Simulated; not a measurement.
The nuclear charge of the protactinium ion Pa2+ is varied continuously with 89 electrons held in [Rn] 5f2 6d1. Calculated with a radial shooting solver on a logarithmic mesh with Libxc functionals: Dirac Kohn-Sham, PBEsol, spin-unpolarised, spherical densities, finite nucleus; open shells fill j = l - 1/2 first; Fermi nuclear charge, rms radius 5.6995 fm. By the Hellmann-Feynman theorem dE/dZ = E(electron-nucleus)/Z, the electronic potential at the nucleus (averaged over a nucleus of fixed radius).

Z     E (hartree)  E(electron-nucleus)/Z (hartree)   HOMO  e(HOMO) (eV)  <r> HOMO (bohr)
90.6  -26971.8537                         -764.981  5f5/2       -10.181            1.647
90.8  -27125.1423                         -767.906  6d3/2       -12.472            2.826
91    -27279.0166                         -770.838  6d3/2       -14.232            2.743
91.2  -27433.4778                         -773.776  6d3/2       -16.065            2.668
91.4  -27588.5276                         -776.722  6d3/2       -17.967            2.600
91.6  -27744.1672                         -779.676  6d3/2       -19.932            2.537
91.8  -27900.3983                         -782.637  6d3/2       -21.959            2.480
92    -28057.2225                         -785.606  6d3/2       -24.045            2.426

The central difference of E at Z = 91 is -770.839 hartree, to compare with the third column; the second derivative is -14.7 hartree.

Timing: 8 timed runs behind this took 0.27 to 0.28 s of wall time each (median 0.27 s), on one thread (processor not recorded).
